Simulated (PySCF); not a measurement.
Isomers of C8H11O2P, mass 170.050 u with the commonest isotopes. The calculation used PBE0/pcSseg-1 in PySCF (dipole) on a GFN2-xTB geometry, gas phase. One conformer each, none proved a minimum here; rigid rotors.

Task: Order these by dipole moment, smallest first.
A. `[CH3:1][P@:2](=[O:3])([OH:4])[CH2:5][c:6]1[cH:7][cH:8][cH:9][cH:10][cH:11]1` with C1–P2–O4–H 138°, C1–P2–C5–C6 172°, P2–C5–C6–C7 -93°
B. `[CH3:1][c:2]1[cH:3][cH:4][cH:5][cH:6][c:7]1[P@@:8]([CH3:9])(=[O:10])[OH:11]` with C6–C7–P8–C9 -121°, C7–P8–O11–H -116°
C. `[CH3:1][O:2][c:3]1[cH:4][cH:5][c:6]([P@H:7]([CH3:8])=[O:9])[cH:10][cH:11]1` with C1–O2–C3–C4 -1°, C5–C6–P7–C8 117°
D. `[CH3:1][C:2]#[C:3][P:4]1(=[O:5])[CH2:6][CH2:7][C:8](=[O:9])[CH2:10][CH2:11]1` with C3–P4–C6–C7 168°, P4–C6–C7–C8 -63°, C6–C7–C8–O9 -113°, C7–C8–C10–C11 -66°
E. `[CH3:1][C:2]([CH3:3])([CH3:4])[c:5]1[o:6][cH:7][c:8]([CH:9]=[O:10])[p:11]1` with C7–C8–C9–O10 0°

Result: A (2.36 D), B (2.99 D), E (3.77 D), C (4.01 D), D (4.25 D).

Task: Order these by rotational constant C, largest first.
A. `[CH3:1][c:2]1[cH:3][cH:4][cH:5][cH:6][c:7]1[P@@:8]([CH3:9])(=[O:10])[OH:11]` with C6–C7–P8–C9 -121°, C7–P8–O11–H -116°
B. `[CH3:1][C:2]#[C:3][P:4]1(=[O:5])[CH2:6][CH2:7][C:8](=[O:9])[CH2:10][CH2:11]1` with C3–P4–C6–C7 168°, P4–C6–C7–C8 -63°, C6–C7–C8–O9 -113°, C7–C8–C10–C11 -66°
C. `[CH3:1][O:2][c:3]1[cH:4][cH:5][c:6]([P@H:7]([CH3:8])=[O:9])[cH:10][cH:11]1` with C1–O2–C3–C4 -1°, C5–C6–P7–C8 117°
D. `[CH3:1][P@:2](=[O:3])([OH:4])[CH2:5][c:6]1[cH:7][cH:8][cH:9][cH:10][cH:11]1` with C1–P2–O4–H 138°, C1–P2–C5–C6 172°, P2–C5–C6–C7 -93°

Result: A (609.7 MHz), D (562.6 MHz), B (505.6 MHz), C (413.9 MHz).

Task: Order these by radius of gyration √(Σ m r²/M), largest first.
A. `[CH3:1][P@:2](=[O:3])([OH:4])[CH2:5][c:6]1[cH:7][cH:8][cH:9][cH:10][cH:11]1` with C1–P2–O4–H 138°, C1–P2–C5–C6 172°, P2–C5–C6–C7 -93°
B. `[CH3:1][C:2]([CH3:3])([CH3:4])[c:5]1[o:6][cH:7][c:8]([CH:9]=[O:10])[p:11]1` with C7–C8–C9–O10 0°
C. `[CH3:1][C:2]#[C:3][P:4]1(=[O:5])[CH2:6][CH2:7][C:8](=[O:9])[CH2:10][CH2:11]1` with C3–P4–C6–C7 168°, P4–C6–C7–C8 -63°, C6–C7–C8–O9 -113°, C7–C8–C10–C11 -66°
D. `[CH3:1][c:2]1[cH:3][cH:4][cH:5][cH:6][c:7]1[P@@:8]([CH3:9])(=[O:10])[OH:11]` with C6–C7–P8–C9 -121°, C7–P8–O11–H -116°
E. `[CH3:1][O:2][c:3]1[cH:4][cH:5][c:6]([P@H:7]([CH3:8])=[O:9])[cH:10][cH:11]1` with C1–O2–C3–C4 -1°, C5–C6–P7–C8 117°

Result: E (2.717 Å), C (2.562 Å), B (2.505 Å), A (2.403 Å), D (2.294 Å).

```csv
SMILES,point group,Ia (u·Å²),Ib (u·Å²),Ic (u·Å²),κ,μa (D),μb (D),μc (D)
Cc1ccccc1[P@@](C)(=O)O,C1,302.43,658.42,828.92,-0.70,1.55,2.50,0.54
COc1ccc([P@H](C)=O)cc1,C1,182.35,1106.62,1220.97,-0.96,3.23,2.20,0.90
CC#CP1(=O)CCC(=O)CC1,near Cs,252.52,980.32,999.52,-0.99,3.54,2.36,0.00
CC(C)(C)c1occ(C=O)p1,near Cs,215.07,906.90,1011.55,-0.94,3.77,0.04,0.01
C[P@](=O)(O)Cc1ccccc1,C1,227.75,837.80,898.32,-0.95,0.32,1.78,1.52
```

Run times: 5 timed runs behind this (PBE0/pcSseg-1 NMR shielding; inputs of 22 atoms) took 62 s to 3 min of wall time each (median 2.8 min), on one thread of Arm Neoverse V1 (where recorded). Some hosts were shared, so the times are rough.
